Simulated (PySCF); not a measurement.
Input of a run (PBE0-D3(BJ)/def2-SVP geometry optimisation, gas phase (PySCF 2.14.0)), started from GFN2-xTB:
```
{"job": {"xc": "PBE0", "basis": "def2-SVP", "d3": "d3bj", "grid": 1, "kind": "geom"}, "charge": 0, "multiplicity": 2}
C      2.531760     0.319150     0.024310
C      1.495810    -0.749870    -0.326370
C      0.107830    -0.186650    -0.230030
C     -0.508690     0.460040    -1.267120
C     -1.752410     1.010920    -1.246620
C     -2.453060     0.902260    -0.048450
F     -3.696650     1.420820     0.034840
C     -1.897840     0.275530     1.051380
C     -0.626320    -0.259640     0.957630
H      3.536240    -0.091790    -0.043360
H      2.451860     1.160320    -0.660440
H      2.374150     0.686560     1.036010
H      1.673880    -1.101380    -1.344010
H      1.597970    -1.596060     0.356160
H     -2.196090     1.510210    -2.093350
H     -2.466450     0.208290     1.966170
H     -0.185980    -0.751370     1.813430
```

Output (energies in Eh, forces in Eh/bohr):
```
step   0  E = -408.67928000  max force = 0.015211
step   1  E = -408.68132041  max force = 0.005820
step   2  E = -408.68136316  max force = 0.002638
step   3  E = -408.68147021  max force = 0.000775
step   4  E = -408.68147901  max force = 0.000739
step   5  E = -408.68148547  max force = 0.000228
optimisation converged
```

**Question.** Summarise the run.

**Answer.** The energy falls by 0.060 eV over 6 energy and gradient evaluations, the largest force component goes from 0.0152 to 2.3e-04 Eh/bohr, and the atoms move by 0.040 Å rms after alignment. The bond that changes most is C6–F7 (ends: carbon bonded to 2 C and F; fluorine bonded to C), which shortens by 0.019 Å. Bonds longer at the end by more than 0.005 Å: 13 of 17; shorter: 1. Among the angles that change most is C1–C2–C3, from 110.4° to 112.8°. The energy never rose by more than 1e-6 Eh on the way. The first step brought 93 % of the lowering.

**Question.** What are the final bond lengths?

**Answer.** C1–C2 1.526 Å, C2–C3 1.506 Å, C3–C4 1.382 Å, C4–C5 1.374 Å, C5–C6 1.396 Å, C6–F7 1.331 Å, C6–C8 1.391 Å, C8–C9 1.394 Å, C3–C9 1.406 Å, C1–H10 1.101 Å, C1–H11 1.101 Å, C1–H12 1.101 Å, C2–H13 1.101 Å, C2–H14 1.102 Å, C5–H15 1.093 Å, C8–H16 1.091 Å, C9–H17 1.095 Å. Numbering counts from 1 in the input's order; the species is `C(C)c1ccc(c[c]1)F` [radical].

The run used 166 basis functions and 46 SCF cycles in all. Hardware: Arm Neoverse V1, one thread, shared host. Cost: 2.2 min wall.

Whether it is a minimum is left open (no frequencies). ⟨S²⟩ = 0.761 (exact for a doublet: 0.75).

The values belong to the conformer `[CH3:1][CH2:2][c:3]1[c:4][cH:5][c:6]([F:7])[cH:8][cH:9]1`: C1–C2–C3–C4 86°.
